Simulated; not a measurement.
Neutral zinc, configuration [Ar] 3d10 4s2.

Method: non-relativistic Kohn-Sham, exchange-only B88, spin-polarised, spherical densities, point nucleus; computed with a radial shooting solver on a logarithmic mesh with Libxc functionals.

Energy parts (eV):
part                   energy
total              -48385.098
kinetic             48385.098
electron-nucleus  -115922.755
Hartree             21049.755
exchange            -1897.196

Orbitals (lengths in bohr, moments of r in powers of bohr; r(max) is where P^2 peaks):
| orbital | occ. | eigenvalue (eV) | <r> | <r^2> | r(max) |
|---|---|---|---|---|---|
| 1s | 2 | -9406.945 | 0.05111 | 0.003499 | 0.03371 |
| 2s | 2 | -1131.486 | 0.2298 | 0.06223 | 0.1925 |
| 2p | 6 | -997.3861 | 0.1997 | 0.04883 | 0.1534 |
| 3s | 2 | -123.8693 | 0.6917 | 0.5531 | 0.5966 |
| 3p | 6 | -81.3037 | 0.7180 | 0.6097 | 0.5955 |
| 3d | 10 | -9.6050 | 0.9088 | 1.126 | 0.5638 |
| 4s | 2 | -5.1593 | 2.743 | 8.894 | 2.137 |

The highest occupied level is 4s at -5.159 eV. The density falls to 0.001 e/bohr^3 at r = 4.25 bohr.

The run behind this needed 0.26 s on one thread (processor not recorded).
